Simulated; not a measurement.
Calculated with an electronic-structure code (gas phase, PBE0-D4/def2-TZVP geometries, no zero-point term in ΔE). CBS: MP2 limit from def2 TZ/QZ plus the TZ coupled-cluster correction, frozen cores. This one scheme is used for every species. Scalar relativity is left out up to krypton. One conformer a species, not always the lowest.

Consider the cleavage of the Si–Al bond: `O[SiH2][AlH2]` + `[NH2][ZnH]` → `O[SiH2][NH][ZnH]` + `[AlH3]`.

```csv
level,ΔE (kJ/mol)
HF/def2-TZVPP,-112.9
MP2/def2-TZVPP,-108.3
HF/CBS(def2),-113.8
CCSD/CBS(def2),-100.2
```

(1) What does CCSD(T)/CBS give? (Best estimate.)

Largest T1 diagnostic among the species: 0.016.

Answers

(1) The calculation gave: -99.6 kJ/mol. The listed levels differ from it by -13.3, -8.7, -14.2, -0.6 kJ/mol.

From PBE to PBE0 (25 % exact exchange), in def2-TZVPP and without D4, ΔE moves by −11.0 kJ/mol. The D4 term adds −6.7 kJ/mol with B3LYP and −3.4 kJ/mol with PBE0; it sums over pairs of atoms, weighted by their polarisabilities, and B3LYP, whose exchange is more repulsive, gets the larger term.

B3LYP here is the variant with VWN-RPA as its local correlation; programs differ in this.

Wall times of runs on species here (4 to 9 atoms): PBE0-D4/def2-TZVPP single point (4 runs), 0.35 to 4 s each on 2 to 4 threads; PBE0-D4/def2-TZVP vibrational analysis (3 runs), 6 s to 1.9 min each on 2 threads. They ran on Arm Neoverse N1 or Arm Neoverse V1 (where recorded). Some hosts were shared, so the times are rough. The program was a development build.
